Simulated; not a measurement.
Wavefunction ladder for `O[CH]1[CH2][Al]1[Cl]`

```json
{"atom": "O1", "x (Å)": "1.452", "y (Å)": "-0.690", "z (Å)": "-0.824"}
{"atom": "C2", "x (Å)": "0.401", "y (Å)": "-0.529", "z (Å)": "0.091"}
{"atom": "C3", "x (Å)": "-0.925", "y (Å)": "0.010", "z (Å)": "-0.562"}
{"atom": "Al4", "x (Å)": "-0.390", "y (Å)": "0.987", "z (Å)": "0.969"}
{"atom": "Cl5", "x (Å)": "-0.631", "y (Å)": "2.573", "z (Å)": "2.298"}
{"atom": "H6", "x (Å)": "2.268", "y (Å)": "-0.804", "z (Å)": "-0.330"}
{"atom": "H7", "x (Å)": "0.178", "y (Å)": "-1.461", "z (Å)": "0.628"}
{"atom": "H8", "x (Å)": "-1.683", "y (Å)": "-0.718", "z (Å)": "-0.842"}
{"atom": "H9", "x (Å)": "-0.671", "y (Å)": "0.633", "z (Å)": "-1.429"}
```

Total charge 0; spin multiplicity 1. The structure was optimised at the PBE0-D4/def2-TZVP level. It is one conformer, not always the lowest. Frozen core, restricted reference. CBS rows extrapolate triple and quadruple zeta; past MP2 they add the triple-zeta difference.

```
     basis     HF (Eh)  MP2 corr.  CCSD corr.       (T)  CCSD(T) total
def2-TZVPP  -854.41346   -0.83557    -0.87275  -0.03762     -855.32383
def2-QZVPP  -854.44005   -0.90205           –         –              –
 CBS(def2)  -854.44371   -0.95129    -0.98848     as TZ     -855.46981
```

Wall-clock times of runs on this molecule (9 atoms): PBE0-D4/def2-TZVPP single point, 2.8 s; MP2/def2-QZVPP single point, 18 s; PBE0-D4/def2-TZVP relaxation, 42 s; CCSD(T)/def2-TZVPP single point, 95 s. They ran on 4 threads of Arm Neoverse V1. The hosts were shared, so the times are rough. The program was a development build.
